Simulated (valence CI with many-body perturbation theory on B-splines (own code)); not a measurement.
**Ts¹⁰²⁺: one-electron terms**

Computed by relativistic CI+MBPT: five valence electrons over a frozen Dirac-Fock core [Ne], a basis of 11 s, 11 p, 10 d, 8 f, 5 g, 2 h functions for each j, with the one-electron correlation potential Σ1, the two-electron term Σ2, the three-electron term Σ3, Breit, model QED; selected CI, second order for the rest, scaled by the run's own slope (own B-spline code, finite nucleus).

No measured spectrum was set against this ion. As an estimate, large intervals hold to a few tenths of a per cent, small ones and those within an open d or f shell to about a per cent. Among the levels kept, up to 4300 cm⁻¹ of a level comes from second order outside the variational space, and about a tenth of that is noise between levels of different J, which matters for small intervals. The start configuration was taken from a lighter ion of the sequence.

These are the spectroscopic orbitals of the CI (the correlating ones are not listed), shaped by the core and the other valence electrons. h is the expectation value of the core's Dirac-Fock operator, without the valence repulsion; Σ1 is computed up to l = 3 at one energy for each symmetry, that of its lowest orbital but kept below the first core excitation, so for empty shells it is not the orbital's own correlation shift; Breit and QED include the response of the core, and the two lowest orbitals of each symmetry also the frequency dependence of Breit exchange, which makes a step in that column.

```
Orbital  h (hartree)  Σ1 (cm⁻¹)  Breit (cm⁻¹)  QED (cm⁻¹)  ⟨r⟩ (bohr)
  3s1/2      -849.02     -11189        307089      246470     0.09370
  4s1/2      -448.16      -3653        111958       94989      0.1802
  5s1/2      -275.15      -1653         51471       45416      0.2963
  6s1/2      -185.63       -892         28170       25112      0.4413
  7s1/2      -133.52       -537         17061       15298      0.6154
  8s1/2      -100.59       -348         11104        9993      0.8186
  3p1/2      -838.25     -16100        520638       76573     0.08562
  4p1/2      -443.83      -5316        190306       28751      0.1730
  5p1/2      -273.04      -2431         85452       13718      0.2897
  6p1/2      -184.45      -1319         46814        7580      0.4354
  7p1/2       -132.8       -795         28374        4618      0.6103
  8p1/2      -100.12       -517         18480        3017      0.8142
  3p3/2      -690.29      -8363        169046       66611      0.1072
  4p3/2      -383.94      -3144         67791       27410      0.2023
  5p3/2      -243.32      -1524         42343       13752      0.3268
  6p3/2      -167.66       -856         24041        7845      0.4805
  7p3/2      -122.41       -528         14932        4887      0.6632
  8p3/2      -93.254       -349          9904        3247      0.8749
  3d3/2      -677.76     -12187        169904        1416     0.09003
  4d3/2      -379.15      -3685         65834        1838      0.1864
  5d3/2      -240.98      -1680         32313        1182      0.3119
  6d3/2      -166.34       -918         18175         750      0.4665
  7d3/2       -121.6       -559         11229         495      0.6502
  3d5/2      -652.22      -8096         79432       11107     0.09566
  4d5/2      -368.11      -2389         29157        5572      0.1934
  5d5/2      -235.31      -1090         14986        3029      0.3204
  6d5/2      -163.06       -598          8398        1801      0.4767
  7d5/2      -119.53       -366          5184        1150      0.6620
  4f5/2      -365.93      -2387          5865       -1356      0.1667
  5f5/2      -234.21      -1190          4107        -656      0.2944
  6f5/2      -162.43       -678          2438        -365      0.4512
  7f5/2      -119.14       -422          1629        -224      0.6372
  4f7/2      -361.15      -2025          2349        1109      0.1703
  5f7/2      -231.73       -995          1610         603      0.2985
  6f7/2      -160.99       -563           900         361      0.4560
  7f7/2      -118.24       -350           600         232      0.6426
  5g7/2      -231.52                      129        -409      0.2612
  6g7/2      -160.87                      129        -239      0.4189
  7g7/2      -118.16                     96.2        -151      0.6058
  5g9/2       -230.1                     43.6         318      0.2638
  6g9/2      -160.04                     43.1         186      0.4217
  7g9/2      -117.63                     30.1         118      0.6090
  6h9/2      -160.01                                           0.3738
 6h11/2      -159.47                                           0.3758
```

Among the shells of the start configuration 3s2 3p3, Σ1 is largest in size for 3p1/2, where it is 0.0088 % of h.

Lowest root of each symmetry, sizes in configuration state functions:

```csv
J,Parity,Roots,Reference,Variational,Second order,Change by selected CI (cm⁻¹),Change by second order (cm⁻¹)
1/2,even,20,96,31996,395079,-40589,-972
3/2,even,31,152,31996,878062,-57080,-1372
5/2,even,30,157,31990,1159363,-54552,-1853
7/2,even,20,116,31998,889370,-43986,-2500
9/2,even,12,74,31995,646086,-42057,-1957
11/2,even,5,33,31991,662571,-33940,-738
13/2,even,2,13,31983,271511,-39334,-533
1/2,odd,21,84,31999,365080,-37686,-1108
3/2,odd,34,138,31996,867512,-44182,-1327
5/2,odd,29,139,31995,971076,-34780,-2300
7/2,odd,21,108,31978,1113292,-45475,-2737
9/2,odd,10,63,31986,654273,-41806,-1606
11/2,odd,3,30,31988,507292,-33480,-785
```

Run time: the calculation behind this took 3.9 min of wall time on one thread of Intel Xeon Platinum 8259CL (Skylake/Cascade Lake). The host was shared with other jobs.
